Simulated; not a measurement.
trans-PdMe2(CNMe)2 (C₆H₁₂N₂Pd). Charge 0, multiplicity 3. Geometry PBE-D4/def2-SVP; atoms count from 1.

| atom | x (Å) | y (Å) | z (Å) |
| --- | --- | --- | --- |
| Pd1 | -0.351 | -0.553 | -0.013 |
| C2 | 0.919 | 0.280 | 1.555 |
| H3 | 0.900 | -0.439 | 2.397 |
| H4 | 0.498 | 1.258 | 1.852 |
| H5 | 1.939 | 0.388 | 1.142 |
| C6 | -1.985 | 0.245 | 0.717 |
| N7 | -2.817 | 0.972 | 1.165 |
| C8 | -3.822 | 1.799 | 1.693 |
| H9 | -4.205 | 1.390 | 2.652 |
| H10 | -4.675 | 1.882 | 0.987 |
| H11 | -3.433 | 2.823 | 1.885 |
| C12 | -0.107 | 1.002 | -1.526 |
| H13 | -0.698 | 0.685 | -2.407 |
| H14 | 0.970 | 1.073 | -1.768 |
| H15 | -0.490 | 1.949 | -1.104 |
| C16 | 1.083 | -1.665 | -0.752 |
| N17 | 2.105 | -2.093 | -1.191 |
| C18 | 3.292 | -2.634 | -1.712 |
| H19 | 3.115 | -3.082 | -2.713 |
| H20 | 3.688 | -3.429 | -1.043 |
| H21 | 4.073 | -1.851 | -1.817 |

In the def2 sets Pd takes a core potential; there is no spin–orbit coupling. The name describes the singlet; other states may take another shape. At PBE0-D4/def2-TZVP a singlet of charge 0 lies 1.72 eV below the triplet, each at its own geometry.

(1) Estimate the Mulliken populations from the PBE0/def2-TZVP orbitals of the program.

(2) Where does the spin sit?

(3) And the Mayer bond orders between bonded heavy atoms (over 0.3)?

## Answers

(1) 
| atom | charge (e) | spin (α − β) | d electrons |
| --- | --- | --- | --- |
| Pd1 | 0.27 | 0.70 | 8.61 |
| C2 | -0.58 | 0.47 | – |
| H3 | 0.14 | -0.01 | – |
| H4 | 0.12 | -0.01 | – |
| H5 | 0.12 | -0.01 | – |
| C6 | -0.10 | 0.10 | – |
| N7 | -0.02 | 0.10 | – |
| C8 | -0.29 | -0.01 | – |
| H9 | 0.16 | 0.01 | – |
| H10 | 0.16 | 0.00 | – |
| H11 | 0.16 | 0.01 | – |
| C12 | -0.58 | 0.47 | – |
| H13 | 0.14 | -0.01 | – |
| H14 | 0.12 | -0.01 | – |
| H15 | 0.12 | -0.01 | – |
| C16 | -0.10 | 0.10 | – |
| N17 | -0.02 | 0.10 | – |
| C18 | -0.29 | -0.01 | – |
| H19 | 0.16 | 0.00 | – |
| H20 | 0.16 | 0.00 | – |
| H21 | 0.16 | 0.01 | – |
Mulliken values and Mayer orders depend strongly on the basis.

(2) Summed by element: Pd 0.70, C 1.12, H -0.02, N 0.20, of 2 unpaired in all. Largest on single atoms: Pd1 0.70, C2 0.47, C12 0.47.

(3) Pd1–C2 0.73 (2.18 Å); Pd1–C6 0.80 (1.96 Å); Pd1–C12 0.73 (2.18 Å); Pd1–C16 0.80 (1.96 Å); C6–N7 2.32 (1.19 Å); N7–C8 0.95 (1.40 Å); C16–N17 2.32 (1.19 Å); N17–C18 0.95 (1.40 Å).
